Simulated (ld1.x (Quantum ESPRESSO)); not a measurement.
Building the PAW potential for Cu (Z = 29) (PBEsol, fully relativistic).

Cu, PAW, made with ld1.x (Quantum ESPRESSO) 7.5 (PBEsol, fully relativistic). Core [Ne] 3s2, reference 3p6 3d10 4s0 4p0 (charge +1). Waves: 4s (bound, empty): rcut 1.65, rcutus 2.05 bohr; 4s channel at -0.1 Ry: rcut 1.65, rcutus 2.05 bohr; 3p (bound): rcut 1.25, rcutus 1.40 bohr; 4p (bound, empty): rcut 1.25, rcutus 1.40 bohr; 3d (bound): rcut 0.65, rcutus 0.80 bohr; 3d channel at -0.35 Ry: rcut 0.65, rcutus 0.80 bohr. Local part: all-electron potential smoothed inside 0.70 bohr (lloc = -1). Core correction: Bessel-smoothed model core inside 0.80 bohr. Augmentation charge: BESSEL, radius 0.70 bohr.

Open shells are filled in proportion to 2j + 1 (rel_dist='average').

All-electron outer shells of the reference configuration (PBEsol, scalar-relativistic, ld1.x):

```tsv
shell	level (eV)	outermost node (bohr)	outermost maximum (bohr)
3s	-122.98	0.29	0.61
3p	-80.61	0.26	0.62
3d	-13.64	–	0.60
4s	-11.77	0.89	2.13
4p	-6.39	0.97	2.77
```

Results:

```json
{
  "Configuration tests": "test run stopped at test 1 of 7 (negative rho)"
}
```

The ghost test of this file was not conclusive.

Generation and tests took about 1.2 s on one core of a shared server CPU.
